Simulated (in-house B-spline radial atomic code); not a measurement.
Ionisation energies with and without relativity, with size and susceptibility from the Dirac run. Dirac energy differences include first-order Breit, QED and recoil terms. NIST's values go from ground level to ground level; the uncertainty of those that are theory runs from under 0.1 % in few-electron ions to several per cent in heavy many-electron ones. Computed with an all-electron radial atomic-structure program (B-spline basis): non-relativistic Hartree-Fock and Dirac-Hartree-Fock, averages of the configuration (point nuclei without relativity, finite nuclei with it).

```tsv
ion	configuration	configuration after	ionisation non-relativistic (eV)	ionisation Dirac Breit and QED (eV)	tabulated value (eV)	tabulated kind	radius at density 0.001 (bohr)	diamagnetic susceptibility (10⁻⁶ cm³/mol)
K4+	[Ne] 3s2 3p3	[Ne] 3s2 3p2	78.99	79.01	82.66	semi-empirical	2.725	-7.775
Rb4+	[Ar] 3d10 4s2 4p3	[Ar] 3d10 4s2 4p2	66.51	66.71	68.44	tabulated theory	3.044	-14.406
Cs4+	[Kr] 4d10 5s2 5p3	[Kr] 4d10 5s2 5p2	55.41	55.85	56	tabulated theory	3.44	-25.73
Fr4+	[Xe] 4f14 5d10 6s2 6p3	[Xe] 4f14 5d10 6s2 6p2	50.77	52.22	50	tabulated theory	3.59	-35.054
```

Time and hardware: 16 timed runs behind this took 0.03 to 1.8 s of wall time each (median 0.48 s), on one thread (processor not recorded).
